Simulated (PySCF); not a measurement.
Ligand-field analysis of [Fe(NCSe)4]2-

The complex [Fe(NCSe)4]2- (charge -2) contains Fe(II), shell d6. The structure is a PBE0-D3(BJ)/def2-SVP, IEF-PCM water geometry optimised for multiplicity 5; coordination tetrahedral, point group Cs, metal–donor distances 2.00 Å.

```
13

Fe    0.000    0.000    0.000
N     1.222    1.124    1.124
C     1.956    1.775    1.775
Se    3.059    2.752    2.752
N     1.230   -1.118   -1.118
C     1.975   -1.763   -1.763
Se    3.096   -2.730   -2.730
N    -1.232   -1.110    1.125
C    -1.984   -1.742    1.774
Se   -3.116   -2.690    2.749
N    -1.232    1.125   -1.110
C    -1.984    1.774   -1.742
Se   -3.116    2.749   -2.690
```

Method (PySCF 2.14, density fitting): CASSCF(6,5) with orbitals averaged over all microstates of the shell, strongly contracted NEVPT2 on the averaged canonical orbitals; basis x2c-TZVPall on the metal, x2c-SVPall elsewhere; spin-free X2C; IEF-PCM water; spin-orbit coupling by state interaction with the mean-field operator over all roots.

## Spin-free states

```
2S+1  deg.  symmetry  cubic parent  free-ion term  CASSCF / cm⁻¹  NEVPT2 / cm⁻¹    f(ED)
   5     1      5A''       5E 1.00        5D 1.00              0              0        –
   5     1       5A'       5E 1.00        5D 1.00            333            329  4.0e-10
   5     1       5A'      5T2 1.00        5D 1.00           3604           4258  6.2e-09
   5     1       5A'      5T2 1.00        5D 1.00           4757           5594  1.4e-04
   5     1      5A''      5T2 1.00        5D 1.00           4765           5604  1.4e-04
   3     1       3A'      3T1 1.00        3H 0.66          18733          16362        –
   3     1      3A''      3T1 1.00        3H 0.66          18750          16390        –
   3     1      3A''      3T1 1.00        3H 0.73          19563          17533        –
   3     1      3A''      3T1 0.56        3H 0.49          22110          19900        –
   3     1       3A'      3T1 0.56        3H 0.50          22118          19922        –
   3     1      3A''      3T1 1.00        3P 0.47          22753          20338        –
   3     1      3A''       3E 1.00        3H 0.95          21536          20404        –
   3     1       3A'       3E 1.00        3H 0.98          21604          20499        –
   3     1       3A'      3T2 1.00        3H 0.70          22924          21472        –
   3     1      3A''      3T2 0.57        3H 0.58          23680          21981        –
   3     1       3A'      3T2 0.57        3H 0.58          23700          22012        –
   3     1      3A''      3A2 0.99        3F 0.99          25268          22601        –
   3     1      3A''      3T1 1.00        3H 0.63          25584          24396        –
   3     1       3A'      3A1 0.99        3G 1.00          26821          24489        –
   3     1       3A'      3T2 1.00        3F 0.60          26515          24849        –
   3     2         –      3T1 1.00        3H 0.71          26410          25536        –
   3     1       3A'      3T2 0.99        3F 0.57          27444          26057        –
   3     1      3A''      3T2 0.99        3F 0.57          27468          26091        –
   3     1       3A'       3E 1.00        3G 0.96          28087          26116        –
   1     1       1A'       1E 0.97        1I 0.85          29260          26619        –
   3     1      3A''       3E 0.93        3G 0.88          28644          26645        –
   3     1      3A''      3T1 0.93        3G 0.75          28692          26698        –
   1     1       1A'      1T2 0.99        1I 0.60          29534          26767        –
   1     1      1A''      1T2 0.99        1I 0.60          29564          26798        –
   3     1       3A'      3T1 0.99        3G 0.63          29224          27399        –
   3     1      3A''      3T1 0.99        3G 0.63          29234          27414        –
   1     1       1A'      1T2 1.00        1I 0.65          30362          27849        –
   1     1      1A''       1E 0.99        1I 0.88          30182          27893        –
   3     1       3A'      3T1 0.99        3F 0.38          30781          29282        –
   3     1      3A''      3T1 1.00        3F 0.37          30792          29289        –
   1     1      1A''      1T2 0.79        1I 0.53          32039          29785        –
   1     1       1A'      1T2 0.79        1I 0.53          32048          29790        –
   3     1      3A''      3T1 1.00        3F 0.47          31220          29975        –
   3     1       3A'      3T2 1.00        3G 0.83          31602          30109        –
   1     1       1A'      1T2 1.00        1G 0.51          32600          30385        –
   3     1      3A''      3T2 0.99        3G 0.88          31772          30440        –
   3     1       3A'      3T2 0.99        3G 0.88          31777          30444        –
   1     1       1A'      1A1 0.97        1I 0.49          32951          30559        –
   1     1      1A''      1A2 0.99        1I 0.99          32308          30676        –
   1     1      1A''      1T1 1.00        1I 0.55          33346          31368        –
```

Only the lowest 45 spin-free levels are listed. Energies are counted from the ground state at NEVPT2 level. Weights follow the labels. f(ED) is the electric-dipole oscillator strength from the ground state at the fixed geometry, without vibronic coupling; occupations, where given, run over the ligand-field orbitals from the lowest.

## Ligand-field fit

```json
{"cm⁻¹": "10Dq", "CASSCF": "4281"}
{"cm⁻¹": "B", "CASSCF": "1094"}
{"cm⁻¹": "B, free ion", "CASSCF": "1182"}
{"cm⁻¹": "C", "CASSCF": "4118"}
{"cm⁻¹": "C, free ion", "CASSCF": "4364"}
{"cm⁻¹": "rms of the fit", "CASSCF": "110"}
```

| orbital | CASSCF / cm⁻¹ | metal share | main function |
| --- | --- | --- | --- |
| 1 | 0 | 0.98 | z2 0.75 |
| 2 | 360 | 0.98 | x2-y2 0.75 |
| 3 | 3666 | 0.94 | yz 1.00 |
| 4 | 4854 | 0.94 | xy 0.50 |
| 5 | 4864 | 0.94 | xy 0.50 |

Angular-overlap fit (CASSCF, isotropic π): NCSe eσ = 4842, eπ = 1193 cm⁻¹ (rms 50).

ζ = 397 cm⁻¹, against 412 for the free ion.

## Spin-orbit levels

```
E / cm⁻¹  deg.               make-up
     0.0     1             0.99 5A''
     0.6     1             0.99 5A''
    28.6     1             0.99 5A''
    28.8     1             0.99 5A''
    38.1     1             0.99 5A''
   336.9     1              0.99 5A'
   344.4     1              0.99 5A'
   344.8     1              0.99 5A'
   367.1     1              1.00 5A'
   368.1     1              0.99 5A'
  4261.2     1              0.97 5A'
  4274.8     1              0.97 5A'
  4275.8     1              0.97 5A'
  4318.5     1              0.98 5A'
  4318.8     1              0.98 5A'
  5469.5     1  0.51 5A' + 0.48 5A''
```

Only the lowest levels are listed: 16 of 210 states.

## Magnetism

The ground multiplet follows a spin Hamiltonian with S = 2, g = 2.035, 2.035, 2.171, D = -9.46 cm⁻¹, E/|D| = 0.00 (spin-orbit part alone); the lowest levels hold 99 % of the spin-free ground state. μeff is 5.15 μB at 300 K and 4.77 μB at 10 K; the spin-only value is 4.90 μB.

```
T / K  χT / cm³ K mol⁻¹  μeff / μB  χT along axes a, b, c
    2             2.426       4.40         0.15 0.15 6.97
    5             2.607       4.57         0.38 0.38 7.06
   10             2.843       4.77         0.77 0.78 6.98
   20             3.110       4.99         1.51 1.52 6.29
   30             3.208       5.07         1.98 2.00 5.64
   50             3.264       5.11         2.44 2.45 4.90
   75             3.281       5.12         2.68 2.69 4.48
  100             3.288       5.13         2.80 2.81 4.25
  150             3.295       5.13         2.94 2.94 4.01
  200             3.302       5.14         3.02 3.02 3.87
  250             3.308       5.14         3.07 3.07 3.78
  300             3.315       5.15         3.11 3.11 3.72
```

Axes in the frame of the coordinates: a = (0.00, -0.71, 0.71); b = (0.00, 0.71, 0.71); c = (-1.00, 0.00, 0.00).

Powder magnetisation at 2 K: 0.99 μB at 0.5 T, 1.62 μB at 1 T, 2.13 μB at 2 T, 2.33 μB at 3 T, 2.55 μB at 5 T, 2.71 μB at 7 T.

NEVPT2 lifts 5A' (from 5T2) from 3604 to 4258 cm⁻¹; on the d shell alone such lifts tend to overshoot. Gaps between spin states lean to high spin in this active space.

The job took 100 s on one thread of Arm Neoverse V2 (shared host), with 288 basis functions and a peak of 1.3 GiB, launched as `OMP_NUM_THREADS=1 python lf_run.py task.json out`.
